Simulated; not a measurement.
Results of a calculation; reference values are marked as such.
Species: Pb III. Configuration: [Hg]. Level of theory: Dirac Kohn-Sham, PBE, spin-unpolarised, spherical densities, finite nucleus; Fermi nuclear charge, rms radius 5.5012 fm (a radial shooting solver on a logarithmic mesh with Libxc functionals).

Spin-orbit splittings of the eigenvalues, e(l+1/2) - e(l-1/2), with zeta = 2 splitting/(2l+1) and mean radii in bohr:

| shell | occ. | splitting (eV) | zeta (eV) | <r> j=l-1/2 | <r> j=l+1/2 |
|---|---|---|---|---|---|
| 2p | 6 | 2189 | 1460 | 0.05488 | 0.06380 |
| 3p | 6 | 488.5 | 325.6 | 0.1644 | 0.1807 |
| 3d | 10 | 104.0 | 41.58 | 0.1570 | 0.1619 |
| 4p | 6 | 119.6 | 79.71 | 0.3853 | 0.4198 |
| 4d | 10 | 22.32 | 8.927 | 0.4246 | 0.4356 |
| 4f | 14 | 5.031 | 1.438 | 0.4508 | 0.4571 |
| 5p | 6 | 22.33 | 14.89 | 0.9130 | 1.005 |
| 5d | 10 | 2.613 | 1.045 | 1.267 | 1.312 |

Time and hardware: the calculation behind this took 0.15 s on one thread (processor not recorded).
